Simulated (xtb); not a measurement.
xtb input (GFN2-xTB):

```bash
xtb mol.xyz --gfn 2 --sp --chrg -1 --uhf 0
```
mol.xyz:
```
4

Si    -0.00156189    -0.00141780     0.14555614
H     -1.27922820    -0.21348892    -0.69521090
H      0.84127864    -0.99751856    -0.68009374
H      0.45981600     1.23085671    -0.66248133
```

End of the output:

```
         :::::::::::::::::::::::::::::::::::::::::::::::::::::
         ::                     SUMMARY                     ::
         :::::::::::::::::::::::::::::::::::::::::::::::::::::
         :: total energy              -3.342936549050 Eh    ::
         :: gradient norm              0.029252569065 Eh/a0 ::
         :: HOMO-LUMO gap              3.750440858218 eV    ::
         ::.................................................::
         :: SCC energy                -3.357067462250 Eh    ::
         :: -> isotropic ES            0.131441477418 Eh    ::
         :: -> anisotropic ES         -0.004789782385 Eh    ::
         :: -> anisotropic XC         -0.001952694695 Eh    ::
         :: -> dispersion             -0.003757837974 Eh    ::
         :: repulsion energy           0.014130913200 Eh    ::
         :: add. restraining           0.000000000000 Eh    ::
         :: total charge              -1.000000000000 e     ::
         :::::::::::::::::::::::::::::::::::::::::::::::::::::

           -------------------------------------------------
          |                Property Printout                |
           -------------------------------------------------

    * Orbital Energies and Occupations

         #    Occupation            Energy/Eh            Energy/eV
      -------------------------------------------------------------
         1        2.0000           -0.3511769              -9.5560
         2        2.0000           -0.1575764              -4.2879
         3        2.0000           -0.1575764              -4.2879
         4        2.0000           -0.0505124              -1.3745 (HOMO)
         5                          0.0873138               2.3759 (LUMO)
         6                          0.0873138               2.3759
         7                          0.2134611               5.8086
         8                          0.2358002               6.4164
         9                          0.2358002               6.4164
        10                          0.5441277              14.8065
        11                          0.8294758              22.5712
        12                          0.8294758              22.5712
      -------------------------------------------------------------
                  HL-Gap            0.1378262 Eh            3.7504 eV
             Fermi-level            0.0184007 Eh            0.5007 eV

     #   Z          covCN         q      C6AA      α(0)
     1  14 Si       2.650     0.016   198.270    30.921
     2   1 H        0.883    -0.339    30.689     8.671
     3   1 H        0.883    -0.339    30.689     8.671
     4   1 H        0.883    -0.339    30.689     8.671

 Mol. C6AA /au·bohr⁶  :        922.856222
Note: The following floating-point exceptions are signalling: IEEE_DENORMAL
normal termination of xtb
 Mol. C8AA /au·bohr⁸  :      30705.032524
 Mol. α(0) /au        :         56.934938

Wiberg/Mayer (AO) data.
largest (>0.10) Wiberg bond orders for each atom

 ---------------------------------------------------------------------------
     #   Z sym  total        # sym  WBO       # sym  WBO       # sym  WBO
 ---------------------------------------------------------------------------
     1  14 Si   2.537 --     2 H    0.846     4 H    0.846     3 H    0.846
     2   1 H    0.885 --     1 Si   0.846
     3   1 H    0.885 --     1 Si   0.846
     4   1 H    0.885 --     1 Si   0.846
 ---------------------------------------------------------------------------

Topologies differ in total number of bonds
Writing topology from bond orders to xtbtopo.mol

molecular dipole:
                 x           y           z       tot (Debye)
 q only:       -0.014      -0.013       1.309
   full:       -0.002      -0.002       0.209       0.530
molecular quadrupole (traceless):
                xx          xy          yy          xz          yz          zz
 q only:       -0.709       0.000      -0.709      -0.023      -0.021       1.417
  q+dip:       -0.601       0.000      -0.601      -0.019      -0.018       1.201
   full:        0.673      -0.000       0.673       0.022       0.020      -1.347

           -------------------------------------------------
          | TOTAL ENERGY               -3.342936549050 Eh   |
          | GRADIENT NORM               0.029252569065 Eh/α |
          | HOMO-LUMO GAP               3.750440858218 eV   |
           -------------------------------------------------

------------------------------------------------------------------------
------------------------------------------------------------------------
 total:
 SCF:
```
